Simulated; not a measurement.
`C[SiH2][CH2][SbH2]` + `[F][AlH2]` → `C[SiH2][CH2][AlH][F]` + `[SbH3]` at 298.15 K and 1 bar (formal exchange of groups at a C–Sb bond).

Gas-phase electronic energies from the program, PBE0-D4/def2-TZVP geometries. CBS: MP2 limit from def2 TZ/QZ plus the TZ coupled-cluster correction, frozen cores. This one scheme is used for every species. Elements past krypton have def2 core potentials. For Sb outer-core shells are correlated without core-valence functions, which leaves a few kJ/mol of doubt a bond. One conformer a species, not always the lowest.

```csv
species,CCSD(T)/CBS energy (Eh),H − E (kJ/mol),S (J/(mol·K))
`C[SiH2][CH2][SbH2]`,-610.61454,270.9,380.7
`[F][AlH2]`,-343.06661,51.4,241.2
`C[SiH2][CH2][AlH][F]`,-711.90630,260.4,392.5
`[SbH3]`,-241.78682,60.8,232.7
```

H − E and S are ideal-gas, rigid-rotor, harmonic terms from PBE0-D4/def2-TZVP, for one conformer and one mirror image of each species. 1 Eh = 2625.50 kJ/mol, R = 8.31446 J/(mol·K).

Q: By hand: ΔE, ΔH, ΔS and ΔG.

A: ΔE = (-711.90630) + (-241.78682) − (-610.61454) − (-343.06661) = -0.01197 Eh = -31.4 kJ/mol. Δ(H − E) = 260.4 + 60.8 − 270.9 − 51.4 = -1.1, so ΔH = -32.5 kJ/mol. ΔS = 392.5 + 232.7 − 380.7 − 241.2 = 3.3 J/(mol·K). ΔG = -32.5 − 298.15 × (3.3)/1000 = -33.5 kJ/mol.

Q: By hand: the equilibrium constant, and the temperature at which ΔG would vanish if ΔH and ΔS stayed fixed.

A: log₁₀ K = −ΔG/(RT ln 10) = 5.9. ΔH and −TΔS have one sign here, so there is no such temperature. One of them is within its doubt of zero, so this could turn.

The number of gas molecules stays the same, so ΔS is small and ΔH decides. A doubt of 5 kJ/mol in ΔE shifts log₁₀ K by 0.9 here. Other conformers and mirror images would add mixing entropy, several J/(mol·K) or more a flexible species. Modes under 60 cm⁻¹, often nearly free rotors, make the harmonic entropy too high. These are equilibria of isolated gas molecules and say nothing of rates. Largest T1 diagnostic: 0.014 (customary marks: 0.02 for closed shells, 0.045 for open ones).

Wall-clock times of runs on species here (4 to 13 atoms): PBE0-D4/def2-TZVP relaxation (4 runs), 1.4 s to 2.8 min each; PBE0-D4/def2-TZVP vibrational analysis (4 runs), 3 s to 3.7 min each. They ran on 2 to 4 threads of various Arm Neoverse and Intel Xeon processors (where recorded). Some hosts were shared, so the times are rough. The program was a development build.
